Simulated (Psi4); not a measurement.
C$_{3}$H$_{12}$InN, charge +1, doublet, at a GFN2-xTB geometry (such geometries of metal compounds can be far from the true shape) (a state made from the parent by changing its charge; the spin is typed, not shown lowest) (core potentials on In). Base run: B3LYP/def2-SV(P) run with Psi4.

Psi4 was given this input:
```
memory 2 GB

molecule mol {
1 2
  In   -0.232940    0.000245    0.042429
  C     0.350240    2.266150    0.211383
  H     1.432643    2.315364    0.193711
  H    -0.077773    2.636921    1.135532
  H    -0.113999    2.694446   -0.669289
  C     0.827457   -0.305500    2.108164
  H     1.772623    0.224100    2.084912
  H     0.937647   -1.382887    2.158513
  H     0.146004    0.080509    2.857402
  C    -1.838399   -1.047188   -1.084933
  H    -2.809173   -0.755940   -0.689668
  H    -1.700592   -2.121355   -0.973157
  H    -1.764598   -0.762387   -2.133346
  N     1.669642   -0.801402   -1.279846
  H     1.571945   -1.797835   -1.470195
  H     2.577674   -0.674998   -0.835820
  H     1.718356   -0.338910   -2.186376
}

set basis def2-sv(p)
set reference uks

energy('b3lyp')
print_variables()
```

The base run was repeated with changes; each row names its change, and settings that it needs were set with it.

| change | basis functions | E (Eh) | core-seconds (rough) | outcome |
|---|---|---|---|---|
| base | 106 | -366.04798 | 40 | converged |
| basis = def2-SVP | 142 | -366.08710 | 60 | converged |
| basis = def2-SVPD | 208 | -366.10098 | 100 | converged |
| basis = def2-TZVP | 246 | -366.30505 | 100 | converged |
| basis = def2-TZVPD | 312 | - | - | cut at the time limit |

Totals compare only among sets that treat the same electrons; sets with core potentials leave the core out.

Open shells are given as the SCF converged; they aren't shown to be the lowest states, and a large step between rows can be another state.
